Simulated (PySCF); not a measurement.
C4H12Cl2Ga2, singlet, at a GFN2-xTB geometry (such geometries of metal compounds can be far from the true shape), with bond 10-8 at 2.0 times its length. Base run: DF-CAMB3LYP/3-21G in PySCF.

The PySCF input:
```python
from pyscf import gto, scf, dft

mol = gto.Mole()
mol.atom = '''
    Ga    1.698373   -0.036796   -0.006705
    Ga   -1.698373    0.036796    0.006705
    Cl    0.034612    1.592949   -0.002455
    C     2.452332   -0.053099    1.876177
    H     3.045446   -0.952727    2.060738
    H     1.639100   -0.028000    2.608014
    H     3.096468    0.811515    2.056610
    C     2.437581   -0.053137   -1.895382
    H     3.053050   -0.938122   -2.076767
    H     3.676143    1.706755   -2.281671
    H     1.618213   -0.056149   -2.620733
    Cl   -0.034612   -1.592949    0.002455
    C    -2.437581    0.053137    1.895382
    H    -3.056862   -0.826809    2.088527
    H    -3.053050    0.938122    2.076767
    H    -1.618213    0.056149    2.620733
    C    -2.452332    0.053099   -1.876177
    H    -3.096468   -0.811515   -2.056610
    H    -1.639100    0.028000   -2.608014
    H    -3.045446    0.952727   -2.060738
'''
mol.basis = '3-21g'
mol.charge = 0
mol.spin = 0
mol.verbose = 4
mol.build()

mf = dft.RKS(mol)
mf.xc = 'camb3lyp'
mf = mf.density_fit(auxbasis='def2-universal-jkfit')
mf.kernel()
mf.analyze()
```

Variants of this job, named by their change:

| change | ΔE vs base (µEh) | SCF cycles | outcome |
|---|---|---|---|
| base | 0.0 | 11 | converged |
| conv_tol = 1e-7 | 0.0 | 8 | converged |
| conv_tol_grad = 1e-7 | 0.0 | 15 | converged |
| init_guess = atom | 0.0 | 11 | converged |
| init_guess = sap | 0.0 | 12 | converged |
| conv_tol = 1e-6 | 0.0 | 8 | converged |
| init_guess = mod_huckel | 0.0 | 12 | converged |
| diis_space = 2 | 0.0 | 17 | converged |
| level_shift = 0.5 (with mf.max_cycle = 100) | 0.0 | 20 | converged |
| DIIS = EDIIS | - | 50 | not converged |
| conv_tol = 1e-11 | 0.0 | 12 | converged |
| diis_space = 4 | 0.0 | 12 | converged |
| conv_tol = 1e-4 | 0.6 | 6 | converged |
